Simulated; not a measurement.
Reactions of C$_{2}$H$_{5}$BBrF (`CCB(F)Br`).

Computed with an electronic-structure code on PBE0-D4/def2-TZVP structures; ΔE is electronic, products minus reactants. CCSD(T)/CBS adds triple-zeta CCSD(T) − MP2 to the extrapolated MP2 energy (def2 sets, frozen cores). This one scheme is used for every species. For Br, Ti outer-core shells are correlated without core-valence functions, which leaves a few kJ/mol of doubt a bond. Scalar relativity is left out up to krypton. One conformer a species, not always the lowest.

Order these by ΔE at CCSD(T)/CBS, lowest first. (Estimate.)
A. `CCB(F)Br` + `N=C(N)[SiH3]` → `NB(F)Br` + `CCC(=N)[SiH3]`
B. `CCB(F)Br` + `C=CBr` → `C=CB(F)CC` + Br₂
C. `CCB(F)Br` + H–F → `FB(F)Br` + `CC`
D. `CCB(F)Br` + `S[Si]Cl` → `CCB(S)Br` + `F[Si]Cl`
E. `CCB(F)Br` + `[NH2][Ti]([OH])([Cl])[Cl]` → `CCB(Cl)Br` + `[NH2][Ti]([OH])([F])[Cl]`
F. `CCB(F)Br` + `C#COC(C)O` → `CCB(O)Br` + `C#COC(C)F`
G. `CCB(F)Br` + H₂O → `CCO` + `FBBr`

C (-123.9 kJ/mol), A (-100.9 kJ/mol), D (-7.0 kJ/mol), F (+18.0 kJ/mol), E (+44.2 kJ/mol), G (+96.9 kJ/mol), B (+108.6 kJ/mol).

Largest T1 diagnostic: 0.024, for `[NH2][Ti]([OH])([Cl])[Cl]`.

Wall times of runs on species here (2 to 14 atoms): PBE0-D4/def2-TZVP relaxation (22 runs), 0.76 s to 2.5 min each; PBE0-D4/def2-TZVP vibrational analysis (20 runs), 0.8 s to 6.3 min each. They ran on 2 to 4 threads of various AMD EPYC, Arm Neoverse and Intel Xeon processors (where recorded). Some hosts were shared, and the program was a development build.
